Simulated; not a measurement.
Reaction (redistribution): `C[SiH](F)BS` + `F[SiH2][S][AlH2]` → `[AlH2][S]BS` + `C[SiH](F)[SiH2]F`

Computed with an electronic-structure code on PBE0-D4/def2-TZVP structures; ΔE is electronic, products minus reactants. CCSD(T)/CBS adds triple-zeta CCSD(T) − MP2 to the extrapolated MP2 energy (def2 sets, frozen cores). Functionals use def2-TZVPP. One conformer a species, not always the lowest.

`C[SiH](F)BS`:

Z-matrix (Å, degrees):
```
C
Si 1 1.863
H 1 1.093 2 110.4
H 1 1.094 2 110.7 3 -118.9
H 1 1.092 2 111.6 3 120.5
F 2 1.611 1 107.9 3 -54.9
B 2 2.007 1 114.0 3 -176.8
H 2 1.492 1 109.3 3 60.8
S 7 1.763 2 123.7 1 -28.9
H 7 1.195 2 123.3 1 153.3
H 9 1.346 7 100.6 2 2.7
```

`F[SiH2][S][AlH2]`:

Z-matrix (Å, degrees):
```
Si
S 1 2.117
F 1 1.599 2 110.5
H 1 1.479 2 107.6 3 117.4
H 1 1.480 2 112.0 3 -119.0
Al 2 2.190 1 98.6 3 72.9
H 6 1.577 2 116.3 1 -176.2
H 6 1.579 2 118.5 1 4.4
```

`[AlH2][S]BS`:

Z-matrix (Å, degrees):
```
Al
S 1 2.190
H 1 1.583 2 121.7
H 1 1.577 2 115.3 3 -180.0
B 2 1.809 1 108.6 3 -0.0
S 5 1.780 2 131.5 1 -0.2
H 5 1.193 2 114.9 1 179.8
H 6 1.347 5 99.9 2 0.0
```

`C[SiH](F)[SiH2]F`:

Cartesian coordinates in Å:
```
C -1.149 0.524 -1.188
Si 0.585 0.270 -0.571
F 1.326 1.695 -0.454
Si 0.627 -0.702 1.574
F -0.169 -2.100 1.494
H -1.721 1.162 -0.511
H -1.147 0.984 -2.179
H -1.660 -0.440 -1.260
H 1.366 -0.551 -1.536
H 2.004 -0.990 2.052
H -0.062 0.150 2.580
```

| level | ΔE (kcal/mol) | difference from CCSD(T)/CBS |
| --- | --- | --- |
| PBE-D4 | 1.6 | -2.6 |
| r2SCAN-D4 | 3.5 | -0.7 |
| B97M-V | 3.4 | -0.8 |
| r2SCAN0-D4 | 3.9 | -0.3 |
| BHLYP-D4 | 3.7 | -0.5 |
| B2PLYP | 3.3 | -0.9 |
| revPBE | 1.6 | -2.6 |
| r2SCAN0 | 3.8 | -0.4 |
| HF/def2-SVP | 3.5 | -0.7 |
| MP2/def2-SVP | 2.4 | -1.8 |
| SCS-MP2/def2-TZVPP | 4.1 | -0.1 |
| CCSD/def2-TZVPP | 4.2 | 0.0 |
| CCSD(T)/def2-TZVPP | 3.9 | -0.3 |
| MP2/def2-QZVPP | 4.2 | 0.0 |
| HF/CBS(def2) | 4.9 | 0.7 |
| CCSD/CBS(def2) | 4.5 | 0.3 |
| CCSD(T)/CBS | 4.2 | 0 |

(1) What do rigid-rotor, harmonic-oscillator terms from PBE0-D4/def2-TZVP frequencies (298.15 K, 1 bar) make of the CCSD(T)/CBS value? (Estimate.)

Largest T1 diagnostic among the species: 0.014.

## Answers

(1) Computed: ΔZPE = -0.2 kcal/mol, ΔH = +4.0 kcal/mol, ΔS = -6 J/(mol·K), ΔG = +4.4 kcal/mol. Modes under 50 cm⁻¹ make the entropy rough.

Leaving LDA and LC-ωPBE aside and taking each functional with its dispersion term where it has one, the values, not all of them listed here, spread over 3.3 kcal/mol, from PBE-D4 to ωB97M-V. In def2-TZVPP, CCSD(T) changes the Hartree–Fock value by −1.0 kcal/mol (the triples alone add −0.3 kcal/mol) and MP2 changes it by −0.9 kcal/mol. At CCSD(T), def2-SVP lies −1.7 kcal/mol from the extrapolated value and def2-TZVPP −0.3 kcal/mol.

CCSD(T)/CBS has its own doubt, a few kJ/mol and more with outer-core shells, so smaller differences from it don't rank the levels.

Wall times of runs on species here (8 to 11 atoms): PBE-D4/def2-TZVPP single point (4 runs), 1.6 to 3.3 s each; LC-wPBE/def2-TZVPP single point (3 runs), 3.1 to 3.7 s each; r2SCAN-D4/def2-TZVPP single point (4 runs), 2.6 to 7.5 s each; B97M-V/def2-TZVPP single point (4 runs), 9 to 14 s each; PBE0-D4/def2-TZVP relaxation (4 runs), 21 to 48 s each; PBE0-D4/def2-TZVP vibrational analysis (4 runs), 2.2 to 2.4 min each. They ran on 2 to 4 threads of Arm Neoverse V1 or Intel Xeon 6975P-C (where recorded). Some hosts were shared, and the program was a development build.
